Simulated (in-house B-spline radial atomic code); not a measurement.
Inner levels of radium as electrons are removed. A shift is the extra binding of the orbital against the neutral atom ([Rn] 7s2). The density at the nucleus is averaged over the nuclear charge. Computed with a B-spline radial code for spherical atoms: Dirac-Hartree-Fock, average of the configuration, finite nuclei.

```
  ion      configuration  shift of 2p1/2 (eV)  shift of 2s1/2 (eV)  shift of 3p3/2 (eV)  radius of 2p1/2 (bohr)  radius of 2s1/2 (bohr)  radius of 3p3/2 (bohr)  Σ<r²> (bohr²)  change of density at nucleus (bohr⁻³)
Ra50+           [Kr] 4d2              2587.43              2584.13              2476.07                0.049236                0.060383                 0.16224         1.6851                                3508.28
Ra51+           [Kr] 4d1              2687.08              2683.08                 2564                0.049228                0.060375                 0.16203         1.5537                                4333.91
Ra52+  [Ar] 3d10 4s2 4p6              2787.88              2783.16              2652.79                 0.04922                0.060366                 0.16181         1.4253                                5174.54
Ra53+  [Ar] 3d10 4s2 4p5              2890.04              2883.84              2740.67                0.049212                0.060354                 0.16182         1.2991                                5444.51
Ra54+  [Ar] 3d10 4s2 4p4              2993.13              2985.42              2829.23                0.049202                0.060341                 0.16163          1.175                                5713.12
Ra55+  [Ar] 3d10 4s2 4p3              3097.17              3087.91              2918.44                0.049191                0.060328                 0.16145          1.053                                5980.45
Ra56+  [Ar] 3d10 4s2 4p2              3202.14               3191.3              3008.29                0.049181                0.060315                 0.16126        0.93305                                6246.47
Ra57+  [Ar] 3d10 4s2 4p1              3308.06               3295.6               3098.8                 0.04917                0.060301                 0.16107        0.81511                                6510.83
Ra58+      [Ar] 3d10 4s2              3414.91              3400.79              3189.95                0.049159                0.060288                 0.16087        0.69913                                6773.35
Ra59+      [Ar] 3d10 4s1              3523.91              3506.21              3283.88                0.049147                0.060283                 0.16065        0.59212                               -14307.4
Ra60+          [Ar] 3d10              3633.78              3612.43              3378.41                0.049135                0.060278                 0.16043        0.48671                               -35807.8
Ra61+           [Ar] 3d9              3835.39              3811.65              3525.19                0.049105                0.060244                 0.15966        0.45867                               -34035.9
Ra62+           [Ar] 3d8              4039.23              4012.99              3673.24                0.049074                0.060209                 0.15889        0.43133                               -32233.4
Ra63+           [Ar] 3d7              4245.29              4216.45              3822.57                0.049042                0.060173                 0.15812        0.40466                                 -30400
Ra64+           [Ar] 3d6              4453.57              4422.02              3973.18                 0.04901                0.060136                 0.15737        0.37864                               -28535.9
Ra65+           [Ar] 3d5              4664.08              4629.71              4125.05                0.048976                0.060099                 0.15661        0.35326                               -26640.6
Ra66+           [Ar] 3d4               4876.8               4839.5               4278.2                0.048942                 0.06006                 0.15586        0.32849                               -24714.3
Ra67+           [Ar] 3d3              5091.73              5051.39              4432.61                0.048907                 0.06002                 0.15512        0.30432                               -22756.7
```

Timing: 19 timed runs behind this took 0.33 to 3.2 s of wall time each (median 0.57 s), on one thread (processor not recorded).
